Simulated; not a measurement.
Input (PBE/def2-TZVP):

Input:
```yaml
crystal:
  periodic: [false, false, false]
  atoms:
    - {symbol: Ca, position_ang: [-0.00000000, -0.00000000, -0.60863799]}
    - {symbol: F, position_ang: [0.00000000, 0.00000000, 1.35252886]}
basis:
  gaussian:
    orbitals: def2-TZVP
hamiltonian:
  xc: {name: PBE}
magnetization: {spin_polarized: true, initial_magnetization: 1}
relax: {f_tol: 0.003, max_steps: 100}
```

Output:

```
WARN dft: RAYON_NUM_THREADS=1 ignored (pool sized by the plan → 1); use --threads N
Functional definition: PBE
integrals: 0.01 GiB planned
523 factors; their error is unknown
mean field: 0.16 GiB planned
mean field evaluation 1: about -21145.0249 eV, gradient 3.5e1 eV
mean field evaluation 2: about -20918.8632 eV, gradient 1.9e2 eV
mean field evaluation 4: about -21149.0092 eV, gradient 5.5e0 eV
mean field evaluation 8: about -21149.1443 eV, gradient 1.2e-1 eV
mean field evaluation 16: about -21149.1027 eV, gradient 2.1e-5 eV
mean field -21149.10269223 eV, -777.2151885628 hartree, gradient 2.0e-5 eV, S^2 0.750198; 0 other end points of the search recorded, 0 dependent functions left out
the calculation of the forces begins
reference -21149.10273619 eV, -777.2151901784 hartree; 15, 14 occupied and 52, 53 virtual orbitals, 523 factors
relax step   1: F+E_penalty+E_count = -21149.10269223 eV  Δ(F+E_penalty+E_count) = +0.000e0 eV  max|allowed force component| = 1.557e-1 eV/Å  Δτ_max = 0.0000 Å  (30 SCF iters, accepted)
these checks for a lower state are left out or cut short: starts, cluster_reference, orbital_swaps, neighbouring_geometries, increment
integrals: 0.01 GiB planned
523 factors; their error is unknown
mean field: 0.16 GiB planned
mean field -21149.10337414 eV, -777.2152136224 hartree, gradient 2.4e-5 eV, S^2 0.750197; 0 other end points of the search recorded, 0 dependent functions left out
the calculation of the forces begins
reference -21149.10341803 eV, -777.2152152356 hartree; 15, 14 occupied and 52, 53 virtual orbitals, 523 factors
relax step   2: F+E_penalty+E_count = -21149.10337414 eV  Δ(F+E_penalty+E_count) = -6.819e-4 eV  max|allowed force component| = 5.255e-2 eV/Å  Δτ_max = 0.0033 Å  (30 SCF iters, accepted)
these checks for a lower state are left out or cut short: starts, cluster_reference, orbital_swaps, neighbouring_geometries, increment
integrals: 0.01 GiB planned
523 factors; their error is unknown
mean field: 0.16 GiB planned
mean field evaluation 32: about -21149.1035 eV, gradient 9.6e-6 eV
mean field -21149.10345988 eV, -777.2152167734 hartree, gradient 9.6e-6 eV, S^2 0.750197; 0 other end points of the search recorded, 0 dependent functions left out
the calculation of the forces begins
reference -21149.10350375 eV, -777.2152183854 hartree; 15, 14 occupied and 52, 53 virtual orbitals, 523 factors
relax step   3: F+E_penalty+E_count = -21149.10345988 eV  Δ(F+E_penalty+E_count) = -8.574e-5 eV  max|allowed force component| = 5.159e-4 eV/Å  Δτ_max = 0.0016 Å  (25 SCF iters, accepted)
integrals: 0.01 GiB planned
523 factors; their error is unknown
mean field: 0.16 GiB planned
mean field -21149.10345988 eV, -777.2152167734 hartree, gradient 9.5e-6 eV, S^2 0.750197; 1 other end points of the search recorded, 0 dependent functions left out
the calculation of the forces begins
reference -21149.10350375 eV, -777.2152183854 hartree; 15, 14 occupied and 52, 53 virtual orbitals, 523 factors
Total energy: -21149.10350375 eV, -777.2152183854 hartree
Atom 0 at    -0.000000     0.000000    -0.603728 Å, force    -0.000000     0.000000    -0.000516 eV/Å
Atom 1 at     0.000000    -0.000000     1.347619 Å, force    -0.000000    -0.000000     0.000516 eV/Å
Dipole moment:     0.000000    -0.000000    -0.594159 e Å
```
